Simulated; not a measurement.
Two structures of CH₇FNSi, doublet, reached by relaxing down either side of one saddle point (PBE0-D4/def2-TZVP). Energies are electronic, without zero-point energy. Computed with an electronic-structure code (basis: def2-TZVPP and def2-QZVPP); correlated methods freeze the cores; orbitals are unrestricted. Extrapolation: Hartree–Fock as exp(−7.88 √X), correlation as X^−2.97. First:

H1  (-1.021, -0.104, 0.845)
N2  (-0.333, -0.842, 0.846)
Si3  (1.329, -0.417, 1.002)
C4  (-1.281, 0.901, -1.884)
F5  (-1.574, 1.542, -0.747)
H6  (-0.677, -1.645, 1.350)
H7  (1.658, 0.558, -0.069)
H8  (1.728, 0.198, 2.303)
H9  (2.127, -1.659, 0.829)
H10  (-0.851, -0.082, -1.744)
H11  (-1.105, 1.550, -2.731)
(Å)

Second:

```csv
atom,x (Å),y (Å),z (Å)
H1,-1.2172,-0.3209,-1.2871
N2,-0.2752,-1.2422,0.9839
Si3,1.3089,-0.5000,1.1035
C4,-1.1344,0.7415,-1.5219
F5,-0.6356,1.3999,-0.4112
H6,-0.8343,-1.1137,1.8299
H7,1.8539,-0.3041,-0.2604
H8,1.3359,0.7808,1.8589
H9,2.1605,-1.4936,1.8236
H10,-0.4478,0.8944,-2.3569
H11,-2.1146,1.1578,-1.7622
```

Problem. Which bonds change from the first to the second?

Solution. SiNH₅ ([NH2][SiH3]) + CH₂F ([CH2][F]) → SiNH₄ ([NH][SiH3]) + CH₃F ([CH3][F]); bonds formed: H1–C4; bonds broken: H1–N2.

Problem. Give the saddle point's structure and its height above each. (An estimate is asked for; the value comes from the calculation.)

Solution. By the calculation: 92.8 kJ/mol above the first and 54.7 kJ/mol above the second (CCSD(T) at an estimated basis limit (MP2 extrapolated from triple and quadruple zeta, plus CCSD(T) − MP2 in triple zeta)).
```xyz
11
angstrom
H -0.6846 -0.2130 -0.5192
N -0.2773 -1.0727 0.4084
Si 1.2519 -0.4924 1.0240
C -1.0659 0.7345 -1.2713
F -0.3954 1.8615 -0.9274
H -1.0401 -0.9971 1.0804
H 2.1815 -0.3687 -0.1257
H 1.2065 0.8101 1.7474
H 1.7568 -1.5263 1.9701
H -0.7950 0.4102 -2.2777
H -2.1383 0.8541 -1.1092
```

No T1 diagnostic of these runs exceeds 0.018. ⟨S²⟩ of the unrestricted Hartree–Fock references: 0.76 to 0.79 (a pure state has 0.75).

Radical steps of this kind take place in plasma deposition and etching.

Labels in which every atom is bracketed show which atoms are joined, not bond orders.

For scale, one of the runs: CCSD(T)/def2-TZVPP, 233 basis functions, launched by `dft run in.yaml --threads 8 --pin off --events-out ev --progress --plain --max-ram 19148MiB`. The run took 3.8 min on 8 CPU threads of an Arm Neoverse V2 (shared host), with 11 GiB of host memory at its peak.
